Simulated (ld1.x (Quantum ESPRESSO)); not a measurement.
einsteinium PAW: all-electron and pseudo phase curves

ld1.x (Quantum ESPRESSO) 7.5 input, shortened:

```
&input
   title='Es', zed=99., rel=1, dft='PZ', iswitch=3,
   config='[Rn] 5f10 6d0 7s0 7p0'
 /
 &inputp
   pseudotype=3, lpaw=.true., tm=.true., lloc=-1, rcloc=1.90,
   nlcc=.true., new_core_ps=.true.,
   which_augfun='PSQ', rmatch_augfun=1.35
 /
8
7S  1  0   0.00   0.00  2.50  3.25  0.0
7S  1  0   0.00  -0.25  2.50  3.25  0.0
7P  2  1   0.00   0.00  2.95  3.95  0.0
7P  2  1   0.00   2.25  2.95  3.95  0.0
6D  3  2   0.00   0.00  2.60  3.00  0.0
6D  3  2   0.00   2.20  2.60  3.00  0.0
5F  4  3  10.00   0.00  1.35  1.60  0.0
5F  4  3   0.00  -1.90  1.35  1.60  0.0
 &test
   configts(1)='5f10 6d0 7s0 7p0'
 /
```

The phase is arctan(r·u′/u) with u = r·R(r), unwrapped; energies in Ry, scanned from -5 to 5 Ry. A pole is an energy at which the radial function vanishes at the test radius. The pseudo phase is shifted by a multiple of π to meet the all-electron one at the reference energy, and phase errors are pseudo minus all-electron; the curves can meet again beyond the range given. Levels narrower than the energy grid can be missing from the lists of poles. Where the grid stepped over a known ghost or core level, its pole and its step of π were put in at the level’s energy.

| channel | radius (bohr) | reference energy (Ry) | poles, all-electron | poles, pseudo | unbroken range about the reference energy with phases within 0.05 rad | phase error 1 Ry above the reference energy (rad) |
| --- | --- | --- | --- | --- | --- | --- |
| s | 4.31 | -1.79 | -1.56, 1.56 | -1.56, 1.50, 3.25 | below 2.3 | -0.000 |
| p | 4.31 | -1.24 | -3.86, -0.65, 2.79 | -0.67, 2.76 | -3.8 to 0.5 | -0.007 |
| d | 4.31 | -1.74 | -1.67, 0.76, 4.57 | -1.67, 0.74, 4.31 | below -0.6 | -0.020 |
| f | 4.31 | -2.51 | 0.08, 2.91 | 0.08, 2.91 | below 4.6 | -0.000 |

Note: ghost state, extra bound levels that the all-electron valence spectrum of the same l lacks: s at -1124.6 eV (p not tested). A true bound ghost makes a file unfit for plane-wave use. Its overlap operator is not positive definite in a basis up to 400 Ry (lowest eigenvalue p -0.02), so the file is unfit for use: the generalised eigenproblem breaks down once the basis is large enough, and its test numbers describe a broken file.

Phases in the p channel:

| E (Ry) | all-electron | pseudo |
| --- | --- | --- |
| -5.00 | 4.589 | 1.447 |
| -4.74 | 4.584 | 1.442 |
| -4.48 | 4.578 | 1.437 |
| -4.22 | 4.571 | 1.431 |
| -3.96 | 4.558 | 1.423 |
| -3.70 | 1.420 | 1.414 |
| -3.44 | 1.407 | 1.404 |
| -3.18 | 1.393 | 1.391 |
| -2.92 | 1.377 | 1.375 |
| -2.66 | 1.355 | 1.353 |
| -2.40 | 1.323 | 1.321 |
| -2.14 | 1.274 | 1.271 |
| -1.88 | 1.179 | 1.175 |
| -1.62 | 0.918 | 0.913 |
| -1.36 | -0.324 | -0.327 |
| -1.10 | -1.285 | -1.286 |
| -0.84 | -1.498 | -1.501 |
| -0.58 | -1.593 | -1.597 |
| -0.32 | -1.658 | -1.664 |
| -0.06 | -1.721 | -1.731 |
| 0.20 | -1.801 | -1.819 |
| 0.46 | -1.943 | -1.983 |
| 0.72 | -2.338 | -2.473 |
| 0.98 | -3.616 | -3.779 |
| 1.24 | -4.295 | -4.326 |
| 1.50 | -4.489 | -4.497 |
| 1.76 | -4.576 | -4.579 |
| 2.02 | -4.628 | -4.628 |
| 2.28 | -4.663 | -4.663 |
| 2.54 | -4.690 | -4.691 |
| 2.80 | -4.713 | -4.716 |
| 3.06 | -4.735 | -4.740 |
| 3.32 | -4.756 | -4.769 |
| 3.58 | -4.779 | -4.808 |
| 3.84 | -4.806 | -4.883 |
| 4.10 | -4.843 | -5.178 |
| 4.36 | -4.898 | -7.377 |
| 4.62 | -5.004 | -7.713 |
| 4.88 | -5.303 | -7.791 |

Timing: the run behind this took 1.6 s of wall time on one thread (processor not recorded).
